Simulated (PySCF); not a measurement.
# Structure revision by computed shifts

A compound C5H13ClOSi2 gives the data below (simulated from a calculation) and was assigned the structure `C=C(Cl)[SiH2]OC[SiH](C)C`.

13C{1H} NMR (computed): δ 151.3 (C), 117.0 (CH2), 72.6 (CH2), -4.9 (CH3, 2C).

1H NMR (400 MHz, computed): δ 5.92 (br s, 1H), 5.69 (br s, 1H), 5.26 (d, 2H), 4.51 (m, 1H), 4.10 (s, 2H), 0.18 (d, 6H).

[PySCF: GFN2-xTB geometry; σ from GIAO-PBE0/pcSseg-1; non-relativistic Hamiltonian; a single conformation; averaged over atoms made equivalent by symmetry, fast rotation or ring inversion; gas phase]

δ = σ(ref) − σ, references computed at the same level: 1H (31.72 ppm) and 13C (186.93 ppm) against TMS.

Question: Compare with the shifts computed for the proposed structure, pairing carbons in order of shift.

Answer: Atoms are numbered as in `[CH2:1]=[C:2]([Cl:3])[SiH2:4][O:5][CH2:6][SiH:7]([CH3:8])[CH3:9]` (H(Xn): hydrogen on atom n).

```
atom  computed for proposal  given list  difference
  C2                  149.3       151.3        -2.0
  C1                  135.9       117.0       +18.9
  C6                   57.1        72.6       -15.5
  C8                   -5.7        -4.9        -0.8
  C9                   -5.7        -4.9        -0.8
```

The rms difference is 11.0 ppm and the largest +18.9 ppm at C1 (terminal =CH2 carbon). The proposal doesn't fit.

Question: Which isomer fits?

Answer: SMILES C=C(Cl)CO[SiH2][SiH](C)C.

- Carbon types of the structure: 1 × C, 2 × CH2, 2 × CH3, leaving 3 H on heteroatoms.
- δC 151.3: fully substituted alkene carbon; the olefinic region.
- δC 117.0: terminal =CH2 carbon; as expected for a trigonal carbon in a double bond.
- δC 72.6: allylic sp3 CH2 bonded to O; the inductive effect lowers its shielding.
- δH 5.92, 5.69: hydrogen on a terminal =CH2 carbon; attached to an sp2 carbon and in the plane of the double bond.

Other isomers checked: CCO/C(=C\[SiH3])[SiH2]CCl (rms 20.9 ppm).

The shifts were computed for this structure.

Carbons that carry Cl, above all several Cl atoms, come out too deshielded, partly because spin–orbit coupling is missing. Shifts are as computed. Against solution values, carbons near 30 ppm lie about +3 ppm off and those near 130 ppm about +5 ppm; carbons on Cl a further +6 ppm. Of 1211 compounds with measured shifts, 218 miss one by over three times the rms of a fit or turn the order of signals round; such compounds aren't used in these exercises. No couplings were computed; multiplicities are counted from neighbouring protons, with m where these are inequivalent, close in shift, in a saturated or five-membered ring or joined by F or P, and br s for small geminal =CH2 splittings.

Time and hardware: 3 timed runs behind this (PBE0/pcSseg-1 NMR shielding; inputs of 22 atoms) took 93 s to 2.3 min of wall time each, on one thread of Arm Neoverse N1 or Intel Xeon at 2.7 GHz. The hosts were shared with other jobs, which can slow a run.
